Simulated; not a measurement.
The numbers below are computed, except where a source is named.
The rubidium ion Rb3+, configuration [Ar] 3d10 4s2 4p4 (the NIST ground configuration).

Level of theory: scalar-relativistic Kohn-Sham, PBEsol, spin-polarised, spherical densities, point nucleus; open shells are filled with parallel spins first (spin-orbit coupling, left out, can overturn this in heavy ions) (a radial shooting solver on a logarithmic mesh with Libxc functionals).

Energy parts (eV):
| part | energy |
|---|---|
| total | -81001.331 |
| kinetic | 82955.225 |
| electron-nucleus | -194095.139 |
| Hartree | 32799.294 |
| exchange-correlation | -2660.710 |

Orbitals (lengths in bohr, moments of r in powers of bohr; <r^-3> diverges for s and p1/2):
| orbital | occ. | eigenvalue (eV) | <r^-3> | <r^2> |
|---|---|---|---|---|
| 1s up | 1 | -15059.54 | - | 0.002189 |
| 1s down | 1 | -15059.32 | - | 0.002189 |
| 2s up | 1 | -2042.852 | - | 0.03733 |
| 2s down | 1 | -2042.720 | - | 0.03733 |
| 2p up | 3 | -1815.573 | 1643 | 0.02944 |
| 2p down | 3 | -1815.366 | 1643 | 0.02944 |
| 3s up | 1 | -333.1461 | - | 0.2997 |
| 3s down | 1 | -332.8820 | - | 0.2994 |
| 3p up | 3 | -260.2484 | 249.5 | 0.3145 |
| 3p down | 3 | -259.9486 | 249.6 | 0.3140 |
| 3d up | 5 | -139.5624 | 30.98 | 0.3369 |
| 3d down | 5 | -139.2042 | 31.05 | 0.3348 |
| 4s up | 1 | -65.0149 | - | 2.185 |
| 4s down | 1 | -62.7632 | - | 2.190 |
| 4p up | 3 | -47.7089 | 29.81 | 2.792 |
| 4p down | 1 | -45.4779 | 29.69 | 2.836 |
| 4d up | 0 | -24.1007 | 2.204 | 5.382 |
| 4d down | 0 | -22.3812 | 2.017 | 5.799 |
| 5s up | 0 | -21.2719 | - | 11.58 |
| 5s down | 0 | -20.5362 | - | 12.00 |

The highest occupied level is 4p down at -45.478 eV. The density falls to 0.001 e/bohr^3 at r = 3.20 bohr.

Run time: the calculation behind this took 0.21 s (wall time) on one thread (processor not recorded).
